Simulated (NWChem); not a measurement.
```csv
,SMILES,formula,geometry optimised at
A,[F][Ca][F],CaF2,PBE0-D3(BJ)/def2-TZVP
B,O=C[Si](Cl)(Cl)O,CH2Cl2O2Si,B3LYP/6-31G* (spherical d)
C,C[Si]S,"CH4SSi, singlet",B3LYP/6-31G* (spherical d)
D,CC(C)F,C3H7F,PBE0/def2-SVP
```

Q: Rank by dipole moment, lowest first, as NWChem gives it at OLYP/def2-SVP. Flexible species stand in one conformer each, which need not be the lowest.

A: C (0.25 D), B (1.22 D), D (1.62 D), A (3.85 D)
